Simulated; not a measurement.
The same path of BCl2HO + H2S (8 atoms, charge 0, multiplicity 1) was run twice with different band settings. Lost on the way: S6–H8. Made: B1–S6, O2–H8.

These are results of RKS B3LYP-D4/cc-pVDZ, not measurements.

Relaxed end points:

```xyz
8
Properties=species:S:1:pos:R:3
B -0.067 -0.441 0.199
O -0.545 -0.933 1.352
H -1.499 -0.796 1.450
Cl 1.670 -0.576 -0.118
Cl -1.132 0.261 -1.045
S 0.438 2.623 1.663
H 0.951 2.770 0.415
H 1.510 1.899 2.076
```

```xyz
8
Properties=species:S:1:pos:R:3
B 0.191 0.545 0.153
O -0.041 -0.133 1.729
H -0.799 -0.747 1.685
Cl 1.604 -0.387 -0.494
Cl -1.428 0.192 -0.649
S 0.403 2.381 0.502
H 1.726 2.322 0.804
H -0.330 0.635 2.262
```

Common settings: spring 5.0 eV/Å²; optimiser quadratic models (default); start path through a guess of the saddle point; force threshold 0.05 eV/Å; iteration limit 60; end points relaxed.

| run | movable images | climbing image |
| --- | --- | --- |
| 1 | 5 | yes |
| 2 | 8 | no |

Question: What does each run give, and how far can it be trusted?

Answer: Run 1: converged after 23 iterations, highest image 1.179 eV above the first end. A vibrational analysis at the climbing image gives one clearly imaginary mode, 1199i cm⁻¹: a first-order saddle point.
Run 2: converged after 19 iterations, highest image 1.132 eV above the first end. No image climbed, so the highest image needn't sit at the top of the path.
The orbitals stay closed-shell, which can raise the energy where a bond breaks towards radicals; this wasn't checked here.

Wall-clock times: B3LYP-D4/cc-pVDZ relaxation (2 runs, 8 atoms), 39 s to 1.9 min each; B3LYP-D4/cc-pVDZ vibrational analysis, 79 s; B3LYP-D4/cc-pVDZ path search (2 runs, 8 atoms), 4.7 to 6.3 min each. They ran on 2 threads of Arm Neoverse V2. The times give a sense of scale, and aren't a controlled comparison. The hosts were shared, and the program was a development build.
